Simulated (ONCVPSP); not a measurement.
# Which setting gave this result? (Cf (Z = 98), ONCV)

Base potential:

ONCVPSP 4.0.1 input, shortened (lines: element, Z, core and valence counts, functional; n l f; lmax; l rc ep ncon nbas qcut; lloc lpopt rc5 dvloc0; l nproj debl; icmod fcfact rcfact), PW91, scalar-relativistic:

```
  Cf 98.00   13    5  -109134      upf
    1    0    2.00
    2    0    2.00
    2    1    6.00
    3    0    2.00
    3    1    6.00
    3    2   10.00
    4    0    2.00
    4    1    6.00
    4    2   10.00
    4    3   14.00
    5    0    2.00
    5    1    6.00
    5    2   10.00
    5    3    9.00
    6    0    2.00
    6    1    6.00
    6    2    1.00
    7    0    2.00
    3
    0    2.05    0.00    4    7    4.90
    1    2.05    0.00    4    8    7.20
    2    2.35    0.00    4    7    4.10
    3    1.50    0.00    3    8   12.90
    4    5    1.15    0.00
    0    2    2.70
    1    2    2.80
    2    2    2.50
    3    1    2.30
    3    4.75    1.75
```

Cutoffs, loose and tight: the cutoffs (Ha) at which the residual kinetic energy of the hardest occupied pseudo-wave falls to 1 and 0.1 mHa per electron. They do not see the model core or the augmentation charge, which bear on the density cutoff. Test errors are all-electron minus pseudo excitation energies from the reference, over the configurations 5f10 6s2 6p6 6d0 7s2; 5f10 6s2 6p6 6d0 7s1; 5f10 6s2 6p6 6d0 7s0; 5f10 6s2 6p6 6d0 7s1.5; variants that change the core or the reference have their own tests.

Only the scale of all radii but the core radius (base = 1) is moved (1 further runs of the sweep failed or gave no value and are left out):

| scale of all radii but the core radius (base = 1) | cutoff, loose | cutoff, tight | bound ghosts | largest test error (meV) |
| --- | --- | --- | --- | --- |
| 0.85 | 64 Ha | 72 Ha | s, p | -125 |
| 0.91 | 62 Ha | 69 Ha | s, p | -120 |
| 0.98 | 58 Ha | 66 Ha | s | -100 |
| 1.06 | 55 Ha | 63 Ha | s | -83 |
| 1.11 | 54 Ha | 61 Ha | s | -66 |
| 1.26 | 48 Ha | 55 Ha | none | -44 |
| 1.31 | 44 Ha | 50 Ha | none | -31 |

Task: One more run gave cutoff, loose: 50 Ha; cutoff, tight: 57 Ha; bound ghosts: s; largest test error (meV): -55. Which value of the scale of all radii but the core radius (base = 1) was used?

Result: 1.18. The loose cutoff moves one way along this sweep, from 64 Ha at 0.85 to 44 Ha at 1.31, which places the run between 1.11 and 1.26.

Cost: 9 timed runs behind this took 7.6 to 10 s of wall time each (median 8.7 s), on one thread (processor not recorded).
